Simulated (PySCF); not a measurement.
Isomers of C6H11FO.

All values: PBE0/pcSseg-1 (PySCF) at GFN2-xTB geometries, gas phase, one conformer each.

Problem. Rank by HOMO–LUMO gap, highest first.
A. `[CH3:1]/[C:2](=[CH:3]/[F:4])[CH2:5][CH2:6][CH2:7][OH:8]` with C1–C2–C5–C6 72°, C2–C5–C6–C7 62°, C5–C6–C7–O8 178°, C6–C7–O8–H -178°
B. `[CH3:1][CH2:2][C:3]([CH3:4])([CH3:5])[C:6](=[O:7])[F:8]` with C1–C2–C3–C4 61°, C2–C3–C6–O7 125°
C. `[CH3:1][CH2:2]/[CH:3]=[C:4](/[CH2:5][F:6])[O:7][CH3:8]` with C1–C2–C3–C4 112°, C3–C4–C5–F6 -105°, C3–C4–O7–C8 162°
D. `[CH3:1][O:2][CH2:3]/[C:4]([CH3:5])=[CH:6]\[CH2:7][F:8]` with C1–O2–C3–C4 71°, O2–C3–C4–C5 55°, C4–C6–C7–F8 55°
E. `[CH3:1][CH2:2]/[C:3](=[CH:4]\[F:5])[CH2:6][CH2:7][OH:8]` with C1–C2–C3–C4 99°, C2–C3–C6–C7 -87°, C3–C6–C7–O8 -67°, C6–C7–O8–H 57°
F. `[CH3:1][CH:2]([CH3:3])[CH2:4][CH2:5][C:6](=[O:7])[F:8]` with C1–C2–C4–C5 173°, C2–C4–C5–C6 -173°, C4–C5–C6–O7 1°

Solution. F (8.67 eV), B (8.39 eV), A (7.56 eV), E (7.44 eV), D (7.12 eV), C (6.76 eV).

Problem. Rank by the lowest IAO charge on any atom, highest value first.
A. `[F:1][CH2:2][CH2:3][C@@H:4]1[CH2:5][CH2:6][O:7][CH2:8]1` with F1–C2–C3–C4 65°, C2–C3–C4–C5 -171°, C3–C4–C5–C6 -136°, C4–C5–C6–O7 33°, C5–C6–O7–C8 -41°, C6–O7–C8–C4 32°
B. `[CH3:1]/[CH:2]=[C:3](/[F:4])[CH2:5][O:6][CH2:7][CH3:8]` with C2–C3–C5–O6 48°, C3–C5–O6–C7 68°, C5–O6–C7–C8 -179°
C. `[CH3:1][CH2:2]/[C:3](=[CH:4]\[F:5])[CH2:6][CH2:7][OH:8]` with C1–C2–C3–C4 99°, C2–C3–C6–C7 -87°, C3–C6–C7–O8 -67°, C6–C7–O8–H 57°

Solution. A (-0.400 e), B (-0.426 e), C (-0.550 e).

Problem. Rank by LUMO energy, lowest first.
A. `[CH3:1][C:2]([CH3:3])([CH3:4])[CH2:5][C:6](=[O:7])[F:8]` with C2–C5–C6–O7 3°
B. `[F:1][CH2:2][CH2:3][C@@H:4]1[CH2:5][CH2:6][O:7][CH2:8]1` with F1–C2–C3–C4 65°, C2–C3–C4–C5 -171°, C3–C4–C5–C6 -136°, C4–C5–C6–O7 33°, C5–C6–O7–C8 -41°, C6–O7–C8–C4 32°
C. `[CH3:1]/[C:2](=[CH:3]/[F:4])[CH2:5][CH2:6][CH2:7][OH:8]` with C1–C2–C5–C6 72°, C2–C5–C6–C7 62°, C5–C6–C7–O8 178°, C6–C7–O8–H -178°
D. `[CH3:1][CH2:2]/[C:3](=[CH:4]\[F:5])[CH2:6][CH2:7][OH:8]` with C1–C2–C3–C4 99°, C2–C3–C6–C7 -87°, C3–C6–C7–O8 -67°, C6–C7–O8–H 57°
E. `[CH3:1][O:2][CH2:3]/[C:4]([CH3:5])=[CH:6]\[CH2:7][F:8]` with C1–O2–C3–C4 71°, O2–C3–C4–C5 55°, C4–C6–C7–F8 55°

Solution. A (-0.40 eV), E (-0.24 eV), D (0.28 eV), C (0.61 eV), B (1.39 eV).

All values together:

```json
{"SMILES": "C/C(=C/F)CCCO", "μ (D)": "1.31", "HOMO (eV)": "-6.95", "LUMO (eV)": "0.61", "lowest IAO charge (e)": "-0.556 (O)", "highest IAO charge (e)": "+0.349 (H)", "lowest Hirshfeld charge (e)": "-0.237 (O)", "highest Hirshfeld charge (e)": "+0.166 (H)"}
{"SMILES": "C[C@@H]1CC[C@@H](CF)O1", "μ (D)": "1.62", "HOMO (eV)": "-7.23", "LUMO (eV)": "1.43", "lowest IAO charge (e)": "-0.425 (C)", "highest IAO charge (e)": "+0.151 (H)", "lowest Hirshfeld charge (e)": "-0.149 (O)", "highest Hirshfeld charge (e)": "+0.046 (C/H)"}
{"SMILES": "C=C(C)[C@H](F)COC", "μ (D)": "2.10", "HOMO (eV)": "-7.20", "LUMO (eV)": "0.34", "lowest IAO charge (e)": "-0.430 (C)", "highest IAO charge (e)": "+0.177 (C)", "lowest Hirshfeld charge (e)": "-0.126 (O)", "highest Hirshfeld charge (e)": "+0.064 (C)"}
{"SMILES": "FCC[C@@H]1CCOC1", "μ (D)": "1.03", "HOMO (eV)": "-7.30", "LUMO (eV)": "1.39", "lowest IAO charge (e)": "-0.400 (O)", "highest IAO charge (e)": "+0.150 (H)", "lowest Hirshfeld charge (e)": "-0.158 (O)", "highest Hirshfeld charge (e)": "+0.048 (H)"}
{"SMILES": "CC(C)CCC(=O)F", "μ (D)": "3.25", "HOMO (eV)": "-8.98", "LUMO (eV)": "-0.31", "lowest IAO charge (e)": "-0.420 (C)", "highest IAO charge (e)": "+0.619 (C)", "lowest Hirshfeld charge (e)": "-0.218 (O)", "highest Hirshfeld charge (e)": "+0.246 (C)"}
{"SMILES": "CCC(C)(C)C(=O)F", "μ (D)": "3.13", "HOMO (eV)": "-8.68", "LUMO (eV)": "-0.29", "lowest IAO charge (e)": "-0.422 (C)", "highest IAO charge (e)": "+0.606 (C)", "lowest Hirshfeld charge (e)": "-0.217 (O)", "highest Hirshfeld charge (e)": "+0.245 (C)"}
{"SMILES": "CCC[C@H](C)C(=O)F", "μ (D)": "3.18", "HOMO (eV)": "-8.67", "LUMO (eV)": "-0.28", "lowest IAO charge (e)": "-0.416 (C)", "highest IAO charge (e)": "+0.611 (C)", "lowest Hirshfeld charge (e)": "-0.229 (O)", "highest Hirshfeld charge (e)": "+0.244 (C)"}
{"SMILES": "CC(C)(C)CC(=O)F", "μ (D)": "3.00", "HOMO (eV)": "-8.78", "LUMO (eV)": "-0.40", "lowest IAO charge (e)": "-0.424 (C)", "highest IAO charge (e)": "+0.617 (C)", "lowest Hirshfeld charge (e)": "-0.199 (O)", "highest Hirshfeld charge (e)": "+0.251 (C)"}
{"SMILES": "C/C=C(/F)COCC", "μ (D)": "0.97", "HOMO (eV)": "-7.03", "LUMO (eV)": "0.37", "lowest IAO charge (e)": "-0.426 (C)", "highest IAO charge (e)": "+0.244 (C)", "lowest Hirshfeld charge (e)": "-0.127 (O)", "highest Hirshfeld charge (e)": "+0.073 (C)"}
{"SMILES": "CC/C=C(/CF)OC", "μ (D)": "1.18", "HOMO (eV)": "-6.43", "LUMO (eV)": "0.33", "lowest IAO charge (e)": "-0.413 (C)", "highest IAO charge (e)": "+0.163 (H)", "lowest Hirshfeld charge (e)": "-0.125 (F)", "highest Hirshfeld charge (e)": "+0.054 (C/H)"}
{"SMILES": "COC/C(C)=C\\CF", "μ (D)": "1.87", "HOMO (eV)": "-7.36", "LUMO (eV)": "-0.24", "lowest IAO charge (e)": "-0.425 (C)", "highest IAO charge (e)": "+0.160 (H)", "lowest Hirshfeld charge (e)": "-0.142 (O)", "highest Hirshfeld charge (e)": "+0.049 (H)"}
{"SMILES": "CC/C(=C\\F)CCO", "μ (D)": "1.80", "HOMO (eV)": "-7.15", "LUMO (eV)": "0.28", "lowest IAO charge (e)": "-0.550 (O)", "highest IAO charge (e)": "+0.342 (H)", "lowest Hirshfeld charge (e)": "-0.235 (O)", "highest Hirshfeld charge (e)": "+0.141 (H)"}
```

Conformers: `[CH3:1]/[C:2](=[CH:3]/[F:4])[CH2:5][CH2:6][CH2:7][OH:8]` with C1–C2–C5–C6 72°, C2–C5–C6–C7 62°, C5–C6–C7–O8 178°, C6–C7–O8–H -178°; `[CH3:1][C@@H:2]1[CH2:3][CH2:4][C@@H:5]([CH2:6][F:7])[O:8]1` with C4–C5–C6–F7 48°, C1–C2–C3–C4 -156°, C2–C3–C4–C5 26°, C3–C4–C5–C6 -130°, C4–C5–O8–C2 -17°; `[CH2:1]=[C:2]([CH3:3])[C@H:4]([F:5])[CH2:6][O:7][CH3:8]` with C1–C2–C4–F5 27°, C2–C4–C6–O7 -72°, C4–C6–O7–C8 180°; `[F:1][CH2:2][CH2:3][C@@H:4]1[CH2:5][CH2:6][O:7][CH2:8]1` with F1–C2–C3–C4 65°, C2–C3–C4–C5 -171°, C3–C4–C5–C6 -136°, C4–C5–C6–O7 33°, C5–C6–O7–C8 -41°, C6–O7–C8–C4 32°; `[CH3:1][CH:2]([CH3:3])[CH2:4][CH2:5][C:6](=[O:7])[F:8]` with C1–C2–C4–C5 173°, C2–C4–C5–C6 -173°, C4–C5–C6–O7 1°; `[CH3:1][CH2:2][C:3]([CH3:4])([CH3:5])[C:6](=[O:7])[F:8]` with C1–C2–C3–C4 61°, C2–C3–C6–O7 125°; `[CH3:1][CH2:2][CH2:3][C@H:4]([CH3:5])[C:6](=[O:7])[F:8]` with C1–C2–C3–C4 179°, C2–C3–C4–C5 -178°, C3–C4–C6–O7 -124°; `[CH3:1][C:2]([CH3:3])([CH3:4])[CH2:5][C:6](=[O:7])[F:8]` with C2–C5–C6–O7 3°; `[CH3:1]/[CH:2]=[C:3](/[F:4])[CH2:5][O:6][CH2:7][CH3:8]` with C2–C3–C5–O6 48°, C3–C5–O6–C7 68°, C5–O6–C7–C8 -179°; `[CH3:1][CH2:2]/[CH:3]=[C:4](/[CH2:5][F:6])[O:7][CH3:8]` with C1–C2–C3–C4 112°, C3–C4–C5–F6 -105°, C3–C4–O7–C8 162°; `[CH3:1][O:2][CH2:3]/[C:4]([CH3:5])=[CH:6]\[CH2:7][F:8]` with C1–O2–C3–C4 71°, O2–C3–C4–C5 55°, C4–C6–C7–F8 55°; `[CH3:1][CH2:2]/[C:3](=[CH:4]\[F:5])[CH2:6][CH2:7][OH:8]` with C1–C2–C3–C4 99°, C2–C3–C6–C7 -87°, C3–C6–C7–O8 -67°, C6–C7–O8–H 57°.

Run times: 12 timed runs behind this (PBE0/pcSseg-1 NMR shielding; inputs of 19 atoms) took 27 to 67 s of wall time each (median 32 s), on one thread of various Arm Neoverse and Intel Xeon processors (where recorded). Some hosts were shared with other jobs, which can slow a run.
